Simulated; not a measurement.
Results of a calculation; reference values are marked as such.
Q: The americium ion Am36+, configuration [Kr] 4d10 4f12 7d1 (not the ground configuration). Code: a radial shooting solver on a logarithmic mesh with Libxc functionals. Model: scalar-relativistic Kohn-Sham, PBE, spin-polarised, spherical densities, finite nucleus; open shells are filled with parallel spins first (spin-orbit coupling, left out, can overturn this in heavy ions); Fermi nuclear charge, rms radius 5.9048 fm. Some entries of the table are withheld. Estimate them.

orbital  occ.  eigenvalue (eV)  <1/r> (bohr^-1)
1s down     1        -126672.1            130.0
1s up       1        -126672.1            130.0
2s up       1        -24995.41            30.68
2s down     1        -24995.19            30.68
2p up       3        -20765.68            25.18
2p down     3        -20765.48            25.18
3s up       1        -7282.991            11.30
3s down     1        -7280.225            11.31
3p up       3        -6115.388            9.767
3p down     3        -6112.418            9.770
3d up       5        -5153.364            9.027
3d down     5        -5151.011            9.031
4s up       1        -2739.531            5.033
4s down     1        -2735.441            5.030
4p up       3        -2348.897              (1)
4p down     3        -2345.093              (2)
4d up       5              (3)            4.037
4d down     5              (4)            4.034
4f up       7        -1599.559            3.740
4f down     5        -1595.201            3.737
7d up       1        -480.1173           0.9583

A: 
(1) 4p up <1/r> (bohr^-1): 4.424
(2) 4p down <1/r> (bohr^-1): 4.421
(3) 4d up eigenvalue (eV): -1977.408
(4) 4d down eigenvalue (eV): -1973.613

The calculation behind this took 0.19 s of wall time on one thread (processor not recorded).
